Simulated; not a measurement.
Values are calculated unless marked as measured or tabulated.
P V, configuration 1s1 2s2 2p6 3s2 (not the ground configuration). Code: a radial shooting solver on a logarithmic mesh with Libxc functionals. Model: scalar-relativistic Kohn-Sham, PBE, spin-polarised, spherical densities, finite nucleus; open shells are filled with parallel spins first; Fermi nuclear charge, rms radius 3.1889 fm.

Radial electron density D(r) = 4 pi r^2 rho(r):

r (bohr)  D(r) (e/bohr)    spin D(r)
0.004705         0.3132        0.265
0.005305         0.3904        0.330
0.005934         0.4787        0.405
0.00669          0.5939        0.502
0.007483         0.7245        0.613
0.008437         0.8937        0.756
0.009437          1.083        0.916
0.01064           1.326         1.12
0.0119            1.596         1.35
0.01342           1.935         1.64
0.01501           2.305         1.95
0.01679           2.729         2.31
0.01893           3.249         2.75
0.02117           3.794         3.21
0.02387           4.441         3.76
0.0267            5.097         4.31
0.0301            5.844         4.94
0.03367           6.563         5.55
0.03796           7.331         6.19
0.04246           8.015         6.76
0.04788           8.673         7.30
0.05355           9.181         7.69
0.06038           9.570         7.97
0.06753           9.763         8.04
0.07554           9.781         7.92
0.08517           9.620         7.55
0.09526           9.346         7.00
0.1074            9.006         6.22
0.1201            8.753         5.35
0.1355            8.688         4.36
0.1515            8.941         3.43
0.1708            9.645         2.52
0.1911            10.73         1.80
0.2154            12.27         1.19
0.241             13.89        0.771
0.2695            15.46        0.479
0.3039            16.75        0.273
0.3399            17.32        0.148
0.3832            17.03       0.0564
0.4286            15.86     -0.00343
0.4833            13.79      -0.0471
0.5406            11.35      -0.0701
0.6095            8.593      -0.0763
0.6817            6.247      -0.0677
0.7686            4.266      -0.0490
0.8597            3.026      -0.0291
0.9694            2.298      -0.0115
1.084             2.016     -0.00155
1.213             1.913      0.00169
1.367             1.803    -0.000304
1.529             1.596     -0.00412
1.724             1.256     -0.00725
1.929            0.8916     -0.00797
2.175            0.5385     -0.00671
2.432            0.2929     -0.00466
2.743            0.1296     -0.00257
3.068           0.05104     -0.00122
3.459           0.01534    -0.000435
3.869          0.004051    -0.000133
4.362         0.0007589   -0.0000287
4.879         0.0001231  -0.00000529

D(r) has 2 maxima, at r = 0.0720, 0.348 bohr, and minima at 0.131 bohr, inside which lie 0.98 electrons.

The run behind this took 0.3 s on one thread (processor not recorded).
